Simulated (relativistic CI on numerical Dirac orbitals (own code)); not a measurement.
## What each ingredient does to the levels of Lr83+

Base calculation: Dirac-Coulomb-Breit CI, separate exchange-only KLI orbitals for each configuration, model QED, unscaled Slater integrals.

Configuration list (outside the closed core [Ne]): 3s²3p⁶3d², 3s²3p⁵3d³, 3s3p⁶3d³, 3s²3p⁶3d4s, 3s²3p⁶3d4p, 3s²3p⁶3d4d, 3s²3p⁵3d²4s, 3s²3p⁶3d4f, 3s²3p⁵3d²4p, 3s²3p⁶4s², 3s²3p⁵3d²4d, 3p⁶3d⁴, 3p⁵3d⁵, 3p⁵3d⁴4s. Double excitations out of closed p, d and f shells are left out; levels of such configurations are missing from the list, as are those of other unlisted configurations, and high levels can miss mixing partners. These lack a partner that the ground configuration has and come out too high: 3s²3p⁵3d²4p, 3s²3p⁵3d²4d.

The lowest level and the first level of each name with at least 55 % of one term (blank where a level has no safe partner in the second run):

| Level | Base (eV) | Shift (eV) |
| --- | --- | --- |
| 3s²3p⁶3d² ³F2 | 0.00 | 0.00 |
| 3s²3p⁶3d² ³P0 | 39.51 | +0.30 |
| 3s²3p⁶3d² ³F3 | 346.65 | -0.17 |
| 3s²3p⁶3d² ¹G4 | 367.31 | -0.08 |
| 3s²3p⁶3d² ³P1 | 372.24 | +0.26 |
| 3s²3p⁶3d² ³F4 | 705.19 | -0.19 |
| 3s²3p⁶3d² ¹S0 | 757.94 | +0.08 |
| 3s²3p⁵3d³ ³I°7 | 1126.33 | -0.92 |

At this charge energies of transitions that change n are usually good to better than 1 %, and those within a shell (Δn = 0) to a few per cent.

Question: One thing was changed in a second run, which moved the levels as shown. Which?
A. configuration mixing switched off
B. QED terms removed
C. P86 correlation estimate
D. Breit term removed

Answer: A. Configuration mixing switched off. Without mixing, levels that were pushed by configurations of the same parity and J return to their single-configuration places.

LS names give the leading component of a level, which can be under half, so a name can repeat, a term be missing and a line seem to break the LS rules.

Time and hardware: of two timed runs behind this, the shorter took 1.8 s of wall time and the longer 1.9 s, on one thread of Intel Xeon Platinum 8488C (Sapphire Rapids). The hosts were shared with other jobs.
